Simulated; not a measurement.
A set of 12 reactions (ligand exchange), with CCSD(T)/CBS values in kJ/mol:

```tsv
reaction	ΔE
`C[O][Ti]([NH2])([O]C)[O]C` + CH₃OH → `C[O][Ti]([O]C)([O]C)[O]C` + NH₃	-66.4
`O[SiH2]C[SiH2]Cl` + H–F → `O[SiH2]C[SiH2]F` + HCl	-32.9
`C[SiH2]OCN` + HCl → `NCO[SiH2]Cl` + CH₄	-130.8
`[S]=[W]([Cl])([Cl])([Cl])[Cl]` + H–F → `[F][W](=[S])([Cl])([Cl])[Cl]` + HCl	-4.2
`[OH][Zn][B](F)F` + CH₃SH → `C[S][Zn][OH]` + `FBF`	-91.7
`BCCOC` + `NC(=O)S` → `BNC(=O)S` + `CCOC`	-126.8
`O[SiH2]C[SiH2]Cl` + H–F → `F[SiH2]Cl` + `C[SiH2]O`	-124.6
`[NH]=[Nb]([OH])([Cl])[Cl]` + NH₃ → `[NH]=[Nb]([NH2])([Cl])[Cl]` + H₂O	33.4
`[SbH2][O]C1=CC1` + `C=N` → `C=[N][SbH2]` + `OC1=CC1`	26.5
`FB(Cl)B1O[SiH]1F` + `CCO` → `CCOB(F)Cl` + `F[SiH]1BO1`	-152.4
`[NH2][Ti]([NH2])([OH])[F]` + HCl → `[NH2][Ti]([OH])([F])[Cl]` + NH₃	-89.7
`O[C]1([InH2])CC1` + `CC=N` → `C/C=[N]\[InH2]` + `OC1CC1`	-42.2
```

Isolated molecules relaxed with PBE0-D4/def2-TZVP; ΔE leaves out vibrations. CBS: MP2 limit from def2 TZ/QZ plus the TZ coupled-cluster correction, frozen cores. This one scheme is used for every species. Functionals use def2-TZVPP. B3LYP here is the variant with VWN-RPA as its local correlation; programs differ in this. Elements past krypton have def2 core potentials. For In, Nb, Sb, Ti, W outer-core shells are correlated without core-valence functions, which leaves a few kJ/mol of doubt a bond. Scalar relativity is left out up to krypton. One conformer a species, not always the lowest.

Question: Give the mean, mean absolute and largest difference (level minus CCSD(T)/CBS, kJ/mol) for: PBE0-D4, B3LYP-D4, ωB97X-V, ωB97M-V, B2PLYP, PBE, r2SCAN, PBE0, B3LYP, HF/def2-TZVPP, MP2/def2-TZVPP, CCSD/def2-TZVPP, MP2/def2-QZVPP, MP2/CBS(def2). (Estimate.)

Answer: Computed: 
| level | mean | mean absolute | largest |
| --- | --- | --- | --- |
| PBE0-D4 | 1.7 | 4.7 | 9.2 |
| B3LYP-D4 | -1.9 | 5.0 | -12.6 |
| ωB97X-V | -1.2 | 5.3 | -23.9 |
| ωB97M-V | -0.7 | 4.7 | -17.5 |
| B2PLYP | -3.7 | 6.1 | -13.8 |
| PBE | 1.1 | 7.2 | 18.7 |
| r2SCAN | -3.3 | 7.1 | -19.5 |
| PBE0 | 0.4 | 5.1 | -11.0 |
| B3LYP | -4.2 | 8.6 | -22.8 |
| HF/def2-TZVPP | -9.3 | 12.0 | -29.8 |
| MP2/def2-TZVPP | -0.4 | 4.0 | 17.9 |
| CCSD/def2-TZVPP | -1.1 | 3.6 | -12.0 |
| MP2/def2-QZVPP | -0.3 | 4.7 | 22.1 |
| MP2/CBS(def2) | 0.1 | 5.4 | 25.3 |

The largest T1 diagnostic in the set is 0.024, for `[NH2][Ti]([OH])([F])[Cl]` (customary mark 0.02).

CCSD(T)/CBS is a level of theory with its own doubt, and the functionals carry their triple-zeta basis error, so these figures describe this set and don't rank the functionals.

Wall times of runs on species here (2 to 21 atoms): PBE0-D4/def2-TZVPP single point (40 runs), 0.15 to 9 s each on 2 to 4 threads, plus one NVIDIA H100 GPU for 2 of the runs; B97M-V/def2-TZVPP single point (37 runs), 0.45 to 19 s each on 2 to 4 threads, plus one NVIDIA H100 GPU for 2 of the runs; MP2/def2-QZVPP single point (27 runs), 6.5 to 48 s each on 2 to 4 threads, plus one NVIDIA H100 GPU for 2 of the runs; PBE0-D4/def2-TZVP vibrational analysis (35 runs), 0.8 s to 5.2 min each on 2 to 4 threads. They ran on various AMD EPYC, Arm Neoverse and Intel Xeon processors (where recorded). Some hosts and some GPUs were shared with other jobs. The program was a development build.
